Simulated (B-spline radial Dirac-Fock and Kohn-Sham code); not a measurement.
In the model described below, an M3 (3p3/2) vacancy in the Bk³⁺ ion, 1s2 2s2 2p6 3s2 3p6 3d10 4s2 4p6 4d10 4f14 5s2 5p6 5d10 5f8 6s2 6p6, inside a Watson sphere of charge -3 and radius 1.8 Å (a model of the Madelung potential; inside it an electron's potential energy is raised by 24.0 eV), lives for 0.057 fs, which corresponds to a natural width of 11.6 eV. Out of 1000 such holes, about 17 decay by emitting a photon, 748 by a Coster-Kronig transition that moves the hole within the M shell, and the rest by ordinary Auger emission. The strongest X-ray line is Mγ (M3-N5) at 4082.2 eV, with 54 % of the radiative rate. The strongest electron group is M3-M5N7 near 298 eV, with 30 % of the non-radiative rate. The Coster-Kronig yields by final subshell (the deeper hole where both stay in the shell) are M4 0.053, M5 0.695. Independent-particle models tend to overestimate Coster-Kronig rates.

Input of the calculation (task.json; shells as n, l, electrons):

```json
{"items": [{
  "Z": 97,
  "q": 3,
  "cfg": [[1, 0, 2], [2, 0, 2], [2, 1, 6], [3, 0, 2], [3, 1, 6], [3, 2, 10], [4, 0, 2], [4, 1, 6], [4, 2, 10], [4, 3, 14], [5, 0, 2], [5, 1, 6], [5, 2, 10], [5, 3, 8], [6, 0, 2], [6, 1, 6]],
  "A": 247,
  "rrms": 5.8153,
  "watson": [-3, 1.8],
  "do": ["binding", "quiet", "decay"],
  "holes": ["K", "L1", "L2", "L3", "M1", "M2", "M3", "M4", "M5", "N1", "N2", "N3", "N4", "N5", "N6", "N7"]
}]}
```

Launch: `python xray_run.py task.json out`

Model: a relativistic independent-particle model: LDA orbitals of the hole state, radiative multipoles to third order, Auger rates from the Coulomb interaction with a continuum orbital, Dirac-Fock energies. Program: a radial B-spline solver.
